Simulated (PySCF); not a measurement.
# What went wrong, or what changed?

The sound run of [Pt(SH)(C2H4)]− (singlet) uses PySCF 2.14.0, RKS B3LYP, Pt def2-SVP with ECP60, S def2-SVP, H def2-SVP, C def2-SVP; non-relativistic Hamiltonian with scalar-relativistic core potentials where named; density fitting; no spin-orbit coupling, grid (50, 194), threshold 1e-8 and 55 cycles at the relaxed geometry. This run, with dm0 from free metal ions and neutral atoms, differs:

```python
mol = gto.M(atom='''
Pt     0.00000     0.01383    -0.06165
S      0.00000    -0.03042     2.26113
H      0.00000     1.30564     2.52425
C      0.71298    -0.00494    -2.03344
C     -0.71298    -0.00494    -2.03344
H      1.26396    -0.92460    -2.27722
H      1.26197     0.91198    -2.29180
H     -1.26396    -0.92460    -2.27722
H     -1.26197     0.91198    -2.29180''',
    basis={'Pt': 'def2-SVP', 'S': 'def2-SVP', 'H': 'def2-SVP', 'C': 'def2-SVP'},
    ecp={'Pt': 'def2-SVP'},
    charge=-4, spin=0)
mf = dft.RKS(mol, xc='B3LYP')
mf.grids.atom_grid = (50, 194)
mf = mf.density_fit()  # fitting sets: Pt def2-universal-JKFIT, S def2-universal-JKFIT, H def2-universal-JKFIT, C def2-universal-JKFIT
mf.conv_tol = 1e-08; mf.max_cycle = 57
mf.kernel(dm0)
```

What was changed, and how did it end?

The charge was changed. The program refused it. The cycle limit differs too. These settings are unsound on purpose: the numbers aren't the compound's.
```
RuntimeError: Electron number 55 and spin 0 are not consistent
Note mol.spin = 2S = Nalpha - Nbeta, not 2S+1
```

Run from Python with OMP_NUM_THREADS=2; the lines above give its settings.

Cost: one of the runs behind this, made with PySCF (9 atoms in its input), took 17 s of wall time on 2 threads of Arm Neoverse V2. The host was shared, so the time is rough.
